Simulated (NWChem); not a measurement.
```tsv
	SMILES	formula	geometry optimised at
A	F[SiH](F)I	SiHIF2	PBE0/def2-SVP
B	[S]=[Hf]([Cl])[Cl]	HfSCl2	PBE0/def2-SVP
C	s1c(ccc1)O	C4H4OS	PBE0/def2-SVP
D	[Zn]=[O]	ZnO	PBE0/def2-SVP
```

Rank by static isotropic polarisability, lowest first, as NWChem gives it at PBE0/def2-SVPD; def2 core potentials past Kr. Flexible species stand in one conformer each, which need not be the lowest.

D (37.2 bohr³), A (58.6 bohr³), C (67.3 bohr³), B (89.4 bohr³)
